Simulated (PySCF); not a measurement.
Order these species by their calculated properties.

Species are written as SMILES; each is one conformer at its optimised geometry, gas phase, non-relativistic unless stated; the electronic structure was computed with PySCF and density fitting.

The conformers computed, where there is a choice (atom-mapped SMILES and torsion angles):
- `[CH2:1]=[C:2]([O:3][CH3:4])[C:5]([CH3:6])=[O:7]`: C1–C2–O3–C4 0°, C1–C2–C5–C6 180°
- `[CH2:1]=[CH:2][C:3](=[O:4])[O:5][CH2:6][CH3:7]`: C1–C2–C3–O4 0°, C2–C3–O5–C6 180°, C3–O5–C6–C7 180°
- `[CH3:1][C:2](=[S:3])[C-:4]([C:5]#[N:6])[C:7]#[N:8]`: C1–C2–C4–C5 0°
- `[CH3:1][CH2:2][C@H:3]([CH3:4])[PH2+:5][CH3:6]`: C1–C2–C3–C4 177°, C2–C3–P5–C6 54°
- `[CH3:1][O:2][c:3]1[cH:4][p:5][cH:6][s:7]1`: C1–O2–C3–C4 180°
- `[CH3:1]/[N:2]=[CH:3]\[C:4]#[C:5][CH2:6][NH2:7]`: H–N7–C6–C5 60°, H–N7–C6–C5 -59°
- `[CH2:1]=[CH:2][CH2:3][C:4](=[O:5])[O:6][CH3:7]`: C1–C2–C3–C4 -122°, C2–C3–C4–O5 -60°, C3–C4–O6–C7 -179°
- `[CH2:1]=[CH:2][O:3][CH2:4][C:5]([CH3:6])=[O:7]`: C1–C2–O3–C4 0°, C2–O3–C4–C5 179°, O3–C4–C5–C6 -1°
- `[O:1]=[C:2]([OH:3])[c:4]1[cH:5][cH:6][c:7]([F:8])[cH:9][cH:10]1`: O1–C2–C4–C5 0°, H–O3–C2–O1 0°

Question: Rank by smallest rotational constant, highest first (GFN2-xTB).
A. `C=CCC(=O)OC`
B. `CC(=S)[C-](C#N)C#N`
C. `COc1cpcs1`
D. `C=CC(=O)OCC`
E. `C(#CCN)/C=N\C`
F. `C=C(OC)C(C)=O`
G. `CC[C@H](C)[PH2+]C`

Answer: G (1.631 GHz), F (1.449 GHz), A (1.333 GHz), D (1.188 GHz), C (1.057 GHz), E (0.994 GHz), B (0.924 GHz).

Question: Rank by electronic spatial extent ⟨r²⟩ about the centre of nuclear charge, highest first (PBE0/def2-SVPD at GFN2-xTB geometries).
A. `C=CC(=O)OCC`
B. `O=C(O)c1ccc(F)cc1`
C. `COc1cpcs1`
D. `C(CC=C)(=O)OC`
E. `C=COCC(C)=O`
F. `C/N=C\C#CCN`

Answer: B (1567 bohr²), F (1173 bohr²), C (1053 bohr²), A (994 bohr²), E (966 bohr²), D (934 bohr²).

Question: Rank by static isotropic polarisability, lowest first (PBE0/def2-SVPD at GFN2-xTB geometries).
A. `C=CCC(=O)OC`
B. `COc1cpcs1`
C. `c1c(C(O)=O)ccc(c1)F`
D. `C/N=C\C#CCN`

Answer: A (68.4 au), D (81.3 au), C (87.6 au), B (92.9 au).

Q: By how much do the two ends of that ranking differ?

A: By 24.5 au, between `COc1cpcs1` and `C=CCC(=O)OC`.

Question: Rank by HOMO–LUMO gap, lowest first (PBE0/def2-SVPD at GFN2-xTB geometries).
A. `C/N=C\C#CCN`
B. `C=COCC(C)=O`
C. `C=CCC(=O)OC`
D. `COc1cpcs1`
E. `C=CC(=O)OCC`

Answer: D (5.28 eV), A (6.03 eV), B (6.50 eV), E (6.70 eV), C (7.50 eV).

Q: By how much do the two ends of that ranking differ?

A: By 2.22 eV, between `C=CCC(=O)OC` and `COc1cpcs1`.

Question: Rank by lowest singlet excitation, lowest first (TDDFT PBE0/def2-SVPD at GFN2-xTB geometries).
A. `C=CCC(=O)OC`
B. `O=C(O)c1ccc(F)cc1`
C. `C=CC(=O)OCC`
D. `COC1=CP=CS1`
E. `C/N=C\C#CCN`

Answer: E (4.35 eV), D (4.62 eV), C (4.86 eV), B (5.02 eV), A (5.87 eV).

Question: Rank by HOMO energy, highest first (PBE0/def2-SVPD at GFN2-xTB geometries).
A. `OC(=O)c1ccc(cc1)F`
B. `C/N=C\C#CCN`
C. `COC1=CP=CS1`
D. `C=CC(=O)OCC`

Answer: C (-6.45 eV), B (-7.23 eV), A (-7.73 eV), D (-8.09 eV).

Time and hardware: 9 timed runs behind this (inputs of 11 to 20 atoms) needed 19 to 70 s of wall time each (median 31 s), on one thread of Arm Neoverse V1 or Intel Xeon Platinum 8488C (where recorded). Some hosts were shared with other jobs.
